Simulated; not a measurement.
A nudged elastic band was laid between two geometries of CH₅B₂F (9 atoms, charge 0, multiplicity 1).

Computed with RKS PBE0-D4/def2-SVP.

```yaml
movable_images: 5
climbing_image: yes
spring: 5.0 eV/Å²
optimiser: quadratic models (default)
start_path: through a guess of the saddle point
force_threshold: 0.03 eV/Å
iteration_limit: 60
end_points: relaxed
```

First end point:

```xyz
9
Properties=species:S:1:pos:R:3
B -0.303 1.183 -0.469
C 0.549 0.138 0.302
B -0.179 -1.241 0.214
F -0.734 -1.768 1.296
H -0.451 1.081 -1.666
H -0.853 2.095 0.105
H 1.459 -0.024 -0.309
H 0.790 0.412 1.338
H -0.279 -1.876 -0.812
```

Last end point:

```xyz
9
Properties=species:S:1:pos:R:3
B -0.302 1.184 -0.470
C 0.548 0.139 0.303
B -0.179 -1.241 0.214
F -0.729 -1.771 1.296
H -0.856 2.093 0.104
H -0.447 1.082 -1.668
H 1.459 -0.025 -0.305
H 0.787 0.413 1.340
H -0.281 -1.873 -0.814
```

Q: What changes between the two ends?

A: No bond is made or broken. The dihedral H6–B1–C2–B3 goes from 113 to -65°. The two ends are copies of one structure, up to a mirror image or an exchange of like atoms.

Q: What energy profile does the band end with?

A: It converged. The highest image is number 2 of 0 to 6, 0.121 eV above the ends, which have the same energy within 2 meV. A vibrational analysis at the climbing image gives one clearly imaginary mode, 250i cm⁻¹: a first-order saddle point.

```json
{"image": "0", "path coordinate (Å)": "0.00", "energy (eV)": "0.000", "dihedral H6–B1–C2–B3 (°)": "113"}
{"image": "1", "path coordinate (Å)": "0.89", "energy (eV)": "0.043", "dihedral H6–B1–C2–B3 (°)": "153"}
{"image": "2", "path coordinate (Å)": "1.79", "energy (eV)": "0.121", "dihedral H6–B1–C2–B3 (°)": "-178"}
{"image": "3", "path coordinate (Å)": "2.50", "energy (eV)": "0.078", "dihedral H6–B1–C2–B3 (°)": "-156"}
{"image": "4", "path coordinate (Å)": "3.20", "energy (eV)": "0.038", "dihedral H6–B1–C2–B3 (°)": "-125"}
{"image": "5", "path coordinate (Å)": "3.91", "energy (eV)": "0.013", "dihedral H6–B1–C2–B3 (°)": "-92"}
{"image": "6", "path coordinate (Å)": "4.62", "energy (eV)": "0.000", "dihedral H6–B1–C2–B3 (°)": "-65"}
```

Q: What is the geometry of the highest image?

A: 
```xyz
9
Properties=species:S:1:pos:R:3:forces:R:3
B -0.350 1.184 -0.428 0.00 0.00 0.00
C 0.508 0.092 0.308 0.00 0.00 0.01
B -0.079 -1.327 0.107 -0.01 0.00 0.00
F -0.947 -1.816 0.986 0.00 0.00 0.00
H -1.366 0.925 -1.036 0.00 0.00 0.00
H 0.002 2.342 -0.387 0.00 0.00 0.00
H 1.542 0.212 -0.063 0.00 0.00 0.00
H 0.531 0.415 1.368 0.00 0.00 0.00
H 0.159 -2.027 -0.856 0.00 0.00 0.00
```

Q: What are the harmonic wavenumbers there?

A: 250i, 99, 209, 354, 587, 756, 831, 914, 956, 1025, 1097, 1111, 1183, 1249, 1325, 1412, 2563, 2606, 2654, 3042, 3101 cm⁻¹.

The band took 15 iterations and about 3 core-minutes.

Time of the run: 3 min on 1 CPU thread of a shared host.
